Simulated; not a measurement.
CH5BN2Zn (`B[N]1C[NH][Zn]1`). The species carries charge 0 and has multiplicity 1.

```xyz
10

B     0.028   -1.325   -1.273
N    -0.343   -0.226   -0.531
C     0.346    0.319    0.665
N    -0.545    1.295    1.304
Zn   -1.627    1.156   -0.257
H    -0.623   -1.635   -2.234
H     0.998   -1.972   -0.963
H     1.311    0.756    0.379
H     0.518   -0.517    1.355
H    -0.063    2.149    1.556
```

What are the harmonic wavenumbers in cm⁻¹ at PBE0-D4/def2-TZVP (finite differences of forces, unscaled)? (An estimate is asked.)

Computed: 101, 226, 258, 398, 464, 494, 507, 712, 855, 959, 986, 1009, 1033, 1172, 1186, 1233, 1322, 1446, 1501, 2521, 2595, 2995, 3042, 3581.

Is this a minimum?

Yes, all 24 modes are real.

Give the ideal-gas thermochemistry at 298.15 K and 1 bar (rigid rotor, harmonic oscillator; point group C1, symmetry number 1).

Zero-point energy 183.0 kJ/mol; H(298) − E = 201.1 kJ/mol; entropy 325.7 J/(mol·K), of which translation 168.7, rotation 110.6, vibration 46.4; G(298) − E = 104.0 kJ/mol.

Wall-clock times of runs on this molecule (10 atoms): PBE0-D4/def2-TZVP relaxation, 38 s; PBE0-D4/def2-TZVP vibrational analysis, 2.3 min. They ran on 4 threads of Arm Neoverse V2. The hosts were shared, and the program was a development build.
